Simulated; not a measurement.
A set of 12 reactions (ligand exchange), with CCSD(T)/CBS values in kJ/mol:

```csv
reaction,ΔE
`O[SiH2]S[SiH](Cl)Cl` + `S[SiH2]Cl` → `O[SiH2]S[SiH2]Cl` + `S[SiH](Cl)Cl`,3.3
`[OH][Hf]([F])([F])[F]` + `N=C=O` → `O=C=[N][Hf]([F])([F])[F]` + H₂O,-1.5
`FBC[CH2][AlH2]` + `OBO` → `OBOBF` + `C[CH2][AlH2]`,-117.4
`FBC[CH2][AlH2]` + `C[NH][GeH3]` → `C[N]([GeH3])BF` + `C[CH2][AlH2]`,-140.2
`F[SiH2]B[SiH3]` + `C=N` → `C=NB[SiH3]` + `F[SiH3]`,-144.9
`[SiH3][O][Al]([Cl])[Cl]` + H₂Se → `[Cl][Al]([Cl])[SeH]` + `O[SiH3]`,36.0
`[CH3][AlH][SiH2][SeH]` + `O[SiH](F)F` → `[CH3][AlH][O][SiH](F)F` + `[SiH3][SeH]`,-165.9
`FC[SiH](F)Cl` + `[SH][GeH3]` → `F[SiH](Cl)[S][GeH3]` + `CF`,-90.6
`Cl[SiH2][O][GeH3]` + `CN[SiH3]` → `CN([SiH3])[SiH2]Cl` + `[OH][GeH3]`,47.7
`C=C(Cl)O[SiH3]` + `CCB(O)S` → `CCB(S)O[SiH3]` + `C=C(O)Cl`,1.4
`[SiH3][O][GeH2][O][SiH3]` + `O[SiH](O)S` → `O[SiH](O)S[SiH3]` + `[OH][GeH2][O][SiH3]`,36.1
`O[SiH]([SiH3])[AlH][Cl]` + `S[SiH2]S` → `[SiH3]S[SiH2]S` + `O[SiH2][AlH][Cl]`,-60.8
```

Calculated with an electronic-structure code (gas phase, PBE0-D4/def2-TZVP geometries, no zero-point term in ΔE). CBS: MP2 limit from def2 TZ/QZ plus the TZ coupled-cluster correction, frozen cores. This one scheme is used for every species. DFT in def2-TZVPP. B3LYP here is the variant with VWN-RPA as its local correlation; programs differ in this. Elements past krypton have def2 core potentials. For Ge, Hf, Se outer-core shells are correlated without core-valence functions, which leaves a few kJ/mol of doubt a bond. Scalar relativity is left out up to krypton. Each species was taken in one conformer, which may not be the lowest.

Q: Give the mean, mean absolute and largest difference (level minus CCSD(T)/CBS, kJ/mol) for: r2SCAN-D4, PBE0-D4, B3LYP-D4, ωB97M-V, PBE, r2SCAN, PBE0, HF/def2-TZVPP, MP2/def2-TZVPP, SCS-MP2/def2-TZVPP, CCSD(T)/def2-TZVPP, MP2/def2-QZVPP, HF/CBS(def2), CCSD/CBS(def2). (An estimate is asked.)

A: The calculation gave: 
```csv
level,mean,mean absolute,largest
r2SCAN-D4,0.2,3.6,-14.7
PBE0-D4,0.6,5.3,17.8
B3LYP-D4,-0.3,4.3,-13.7
ωB97M-V,0.1,2.4,5.6
PBE,2.5,9.8,23.8
r2SCAN,0.4,4.1,-14.9
PBE0,1.5,6.0,17.1
HF/def2-TZVPP,0.4,13.1,-28.7
MP2/def2-TZVPP,-2.8,3.5,-10.9
SCS-MP2/def2-TZVPP,-1.3,3.9,-11.0
CCSD(T)/def2-TZVPP,0.9,1.6,5.0
MP2/def2-QZVPP,-3.3,3.8,-11.0
HF/CBS(def2),0.5,14.0,-29.7
CCSD/CBS(def2),0.6,2.4,4.2
```

The largest T1 diagnostic in the set is 0.018, for `N=C=O` (customary mark 0.02).

CCSD(T)/CBS is a level of theory with its own doubt, and the functionals carry their triple-zeta basis error, so these figures describe this set and don't rank the functionals.

Wall-clock times of runs on species here (3 to 15 atoms): PBE0-D4/def2-TZVPP single point (46 runs), 0.2 to 8 s each on 2 to 8 threads, plus one NVIDIA H100 GPU for 2 of the runs; B97M-V/def2-TZVPP single point (36 runs), 0.55 to 21 s each on 2 to 8 threads; CCSD(T)/def2-QZVPP single point (8 runs), 1.4 to 29 s each on 2 to 4 threads, plus one NVIDIA H100 GPU for one of the runs; PBE0-D4/def2-TZVP vibrational analysis (36 runs), 0.8 s to 7.6 min each on 2 to 8 threads, plus one NVIDIA H100 GPU for one of the runs. They ran on various AMD EPYC, Arm Neoverse and Intel Xeon processors (where recorded). Some hosts and some GPUs were shared, and the program was a development build.
